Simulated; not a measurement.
BCl2(NCO) (BCNCl2O). Charge 0, multiplicity 3. Geometry r2SCAN-D4/def2-SVP, that of the neutral singlet.

```xyz
6

B     0.484   -0.276    0.831
Cl    0.777   -1.983    1.131
Cl    1.042    0.913    1.998
N    -0.189    0.133   -0.328
C    -0.773    0.449   -1.329
O    -1.340    0.763   -2.302
```

At PBE0-D4/def2-TZVP a singlet of charge 0 lies 5.13 eV below the triplet at the same geometry.

**Question.** Estimate the α-spin orbital energies around the gap (eV) with PBE-D4/def2-TZVP, r2SCAN-D4/def2-TZVP, PBE0-D4/def2-TZVP.

**Answer.** 
```json
{"orbital": "HOMO−5", "PBE-D4/def2-TZVP": "-9.18", "r2SCAN-D4/def2-TZVP": "-9.52", "PBE0-D4/def2-TZVP": "-10.62"}
{"orbital": "HOMO−4", "PBE-D4/def2-TZVP": "-8.83", "r2SCAN-D4/def2-TZVP": "-9.37", "PBE0-D4/def2-TZVP": "-10.50"}
{"orbital": "HOMO−3", "PBE-D4/def2-TZVP": "-8.47", "r2SCAN-D4/def2-TZVP": "-8.84", "PBE0-D4/def2-TZVP": "-10.15"}
{"orbital": "HOMO−2", "PBE-D4/def2-TZVP": "-8.39", "r2SCAN-D4/def2-TZVP": "-8.78", "PBE0-D4/def2-TZVP": "-9.82"}
{"orbital": "HOMO−1", "PBE-D4/def2-TZVP": "-8.29", "r2SCAN-D4/def2-TZVP": "-8.66", "PBE0-D4/def2-TZVP": "-9.60"}
{"orbital": "HOMO", "PBE-D4/def2-TZVP": "-2.93", "r2SCAN-D4/def2-TZVP": "-3.22", "PBE0-D4/def2-TZVP": "-3.96"}
{"orbital": "LUMO", "PBE-D4/def2-TZVP": "-0.92", "r2SCAN-D4/def2-TZVP": "-0.71", "PBE0-D4/def2-TZVP": "-0.09"}
{"orbital": "LUMO+1", "PBE-D4/def2-TZVP": "-0.28", "r2SCAN-D4/def2-TZVP": "0.11", "PBE0-D4/def2-TZVP": "0.40"}
{"orbital": "LUMO+2", "PBE-D4/def2-TZVP": "0.55", "r2SCAN-D4/def2-TZVP": "0.74", "PBE0-D4/def2-TZVP": "1.28"}
{"orbital": "LUMO+3", "PBE-D4/def2-TZVP": "0.66", "r2SCAN-D4/def2-TZVP": "0.92", "PBE0-D4/def2-TZVP": "1.62"}
{"orbital": "LUMO+4", "PBE-D4/def2-TZVP": "1.34", "r2SCAN-D4/def2-TZVP": "1.97", "PBE0-D4/def2-TZVP": "2.23"}
{"orbital": "LUMO+5", "PBE-D4/def2-TZVP": "2.14", "r2SCAN-D4/def2-TZVP": "2.98", "PBE0-D4/def2-TZVP": "2.86"}
{"orbital": "β HOMO", "PBE-D4/def2-TZVP": "-8.10", "r2SCAN-D4/def2-TZVP": "-8.46", "PBE0-D4/def2-TZVP": "-9.20"}
{"orbital": "β LUMO", "PBE-D4/def2-TZVP": "-7.61", "r2SCAN-D4/def2-TZVP": "-7.72", "PBE0-D4/def2-TZVP": "-7.23"}
```

Wall times with 6 atoms in the input: PBE-D4/def2-TZVP single point, 2.9 s; PBE0-D4/def2-TZVP single point, 7 s; r2SCAN-D4/def2-TZVP single point, 7.5 s. They ran on 4 threads of Arm Neoverse V2. Launch command: `dft run in.yaml --threads 4 --pin off --events-out ev --progress --plain --max-ram 3916MiB`. The times give a sense of scale, and aren't a controlled comparison. The hosts were shared, so the times are rough. The program was a development build.
